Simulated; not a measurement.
Results of a calculation; reference values are marked as such.
Lu, configuration [Kr] 4d10 4f14 5s2 5p5.75 5d1 6s2 6p0.25 (fractional occupations, a model configuration).

Code: a radial shooting solver on a logarithmic mesh with Libxc functionals. Model: scalar-relativistic Kohn-Sham, PBE, spin-polarised, spherical densities, finite nucleus; open shells are filled with parallel spins first (spin-orbit coupling, left out, can overturn this in heavy ions); Fermi nuclear charge, rms radius 5.37 fm.

Energy parts (eV):
| part | energy |
|---|---|
| total | -396230.33 |
| kinetic | 432825.55 |
| electron-nucleus | -976214.46 |
| Hartree | 155323.50 |
| exchange-correlation | -8164.92 |

Orbitals (lengths in bohr, moments of r in powers of bohr; <r^-3> diverges for s and p1/2; r(max) is where P^2 peaks):
orbital	occ.	eigenvalue (eV)	<r^-3>	<1/r>	r(max)	<r>
1s up	1	-63227.14	-	82.19	0.01214	0.01932
1s down	1	-63227.12	-	82.19	0.01214	0.01932
2s up	1	-10764.61	-	19.18	0.06931	0.08184
2s down	1	-10764.58	-	19.18	0.06931	0.08184
2p up	3	-9471.969	16860	17.56	0.05660	0.07292
2p down	3	-9471.934	16860	17.56	0.05660	0.07292
3s up	1	-2440.623	-	7.091	0.1957	0.2126
3s down	1	-2440.617	-	7.091	0.1957	0.2126
3p up	3	-2052.553	3698	6.589	0.1931	0.2123
3p down	3	-2052.543	3698	6.589	0.1931	0.2123
3d up	5	-1586.209	483.5	6.237	0.1574	0.1925
3d down	5	-1586.189	483.5	6.237	0.1574	0.1925
4s up	1	-487.0294	-	3.000	0.4461	0.4780
4s down	1	-487.0049	-	3.000	0.4461	0.4780
4p up	3	-359.6729	842.8	2.734	0.4671	0.5079
4p down	3	-359.6482	842.8	2.734	0.4671	0.5079
4d up	5	-193.4229	93.05	2.420	0.4809	0.5476
4d down	5	-193.3861	93.07	2.420	0.4809	0.5475
4f up	7	-11.1574	13.87	1.827	0.4688	0.7238
4f down	7	-11.0102	13.95	1.833	0.4686	0.7196
5s up	1	-62.6791	-	1.134	1.043	1.170
5s down	1	-62.1828	-	1.137	1.042	1.168
5p up	3	-33.2404	106.5	0.9394	1.195	1.390
5p down	2.75	-32.6124	107.4	0.9423	1.192	1.386
5d up	1	-2.7557	3.520	0.5042	1.792	2.674
5d down	0	-2.0741	3.409	0.4947	1.795	2.758
6s up	1	-5.3300	-	0.3559	2.998	3.533
6s down	1	-4.7539	-	0.3504	3.020	3.590
6p up	0.25	-1.7369	5.814	0.2455	4.108	5.114
6p down	0	-1.3230	5.248	0.2373	4.215	5.280

The highest occupied level is 6p up at -1.737 eV. The configuration is held as typed, so some empty levels lie below it. Spin moment in Bohr magnetons: 1.5.

The calculation behind this took 0.46 s of wall time on one thread (processor not recorded).
